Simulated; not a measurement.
All-electron atom: neutral zinc in [Ar] 3d10 4s2 (the NIST ground configuration). Calculated with a radial shooting solver on a logarithmic mesh with Libxc functionals: scalar-relativistic Kohn-Sham, BLYP, spin-polarised, spherical densities, point nucleus.

Local quantities along the radius. ELF = 1/(1 + alpha^2) is the electron localisation function; alpha = (tau - tau_W)/tau_unif compares the Pauli kinetic energy density with that of the uniform gas (summed over spins); s = |grad rho|/(2 (3 pi^2)^(1/3) rho^(4/3)) is the reduced gradient. tau is taken from the large components.

r (bohr)	ELF	alpha	s
0.001668	1.000	0.01755	0.5356
0.002224	1.000	0.01767	0.4995
0.00299	1.000	0.01825	0.4747
0.003988	1.000	0.01939	0.4605
0.005362	1.000	0.02139	0.4547
0.007152	0.999	0.02458	0.4575
0.009539	0.999	0.02982	0.4691
0.01282	0.998	0.03913	0.4916
0.0171	0.997	0.05589	0.5266
0.023	0.992	0.09115	0.5799
0.03067	0.972	0.1700	0.6518
0.04124	0.875	0.3781	0.7365
0.055	0.565	0.8778	0.7666
0.07336	0.299	1.532	0.6015
0.09863	0.386	1.262	0.3354
0.1315	0.685	0.6773	0.3119
0.1769	0.807	0.4889	0.4647
0.2359	0.639	0.7517	0.6662
0.3146	0.234	1.807	0.6001
0.423	0.381	1.274	0.2218
0.5642	0.727	0.6130	0.3053
0.7585	0.753	0.5735	0.5271
1.012	0.560	0.8864	0.7807
1.349	0.275	1.625	0.9805
1.814	0.208	1.951	0.9914
2.42	0.367	1.314	1.093
3.253	0.612	0.7959	1.568
4.339	0.740	0.5933	2.691
5.833	0.728	0.6110	5.755
7.78	0.523	0.9549	15.23
10.38	0.146	2.420	54.48

On this mesh the ELF has minima near r = 0.085, 0.37, 1.6 bohr, which separate the shells, and maxima near 0.18 (0.81), 0.65 (0.77), 5.0 (0.75).

Time and hardware: the run behind this took 0.28 s of wall time on one thread (processor not recorded).
